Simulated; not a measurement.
The argon ion Ar4+, configuration [Ne] 3s2 3p2.

Method: scalar-relativistic Kohn-Sham, SCAN, spin-polarised, spherical densities, finite nucleus; open shells are filled with parallel spins first; meta-GGA in the generalised Kohn-Sham scheme; Fermi nuclear charge, rms radius 3.4274 fm; computed with a radial shooting solver on a logarithmic mesh with Libxc functionals.

Energy parts (hartree):
| part | energy |
|---|---|
| total | -524.19385 |
| kinetic | 527.09854 |
| electron-nucleus | -1216.64917 |
| Hartree | 194.51987 |
| exchange-correlation | -29.16309 |

Orbitals (lengths in bohr, moments of r in powers of bohr; <r^-3> diverges for s and p1/2; r(max) is where P^2 peaks):
| orbital | occ. | eigenvalue (hartree) | <r^-3> | <1/r> | r(max) |
|---|---|---|---|---|---|
| 1s up | 1 | -117.8631 | - | 17.69 | 0.05608 |
| 1s down | 1 | -117.8333 | - | 17.69 | 0.05607 |
| 2s up | 1 | -13.63266 | - | 3.581 | 0.3373 |
| 2s down | 1 | -13.61536 | - | 3.578 | 0.3377 |
| 2p up | 3 | -11.10326 | 128.3 | 3.470 | 0.2802 |
| 2p down | 3 | -11.06992 | 128.0 | 3.468 | 0.2807 |
| 3s up | 1 | -3.10664 | - | 1.105 | 1.115 |
| 3s down | 1 | -2.92543 | - | 1.098 | 1.111 |
| 3p up | 2 | -2.47883 | 15.54 | 1.016 | 1.168 |

The highest occupied level is 3p up at -67.452 eV. Summed over all electrons, <r^2> = 9.152 bohr^2, which gives a Langevin (diamagnetic) susceptibility term of -7.25 x 10^-6 cm^3/mol. For comparison, the ionisation energy in NIST's Atomic Spectra Database is 74.8 eV (semi-empirical). In exact Kohn-Sham theory the highest level is minus the ionisation energy, but local and semilocal functionals leave it too shallow, through self-interaction and a potential that decays too fast; potentials with the right tail come closer. The spin density at the nucleus is 0.0992 e/bohr^3 (1s -0.6440, 2s 0.4894, 3s 0.2538). The density falls to 0.001 e/bohr^3 at r = 2.77 bohr. The electron density at the nucleus is 4358 e/bohr^3 (large components only). Spin moment in Bohr magnetons: 2.

Empty levels of this run are not shown, since the potential may be unsettled where no density lies.

Run time: the run behind this took 0.34 s of wall time on one thread (processor not recorded).
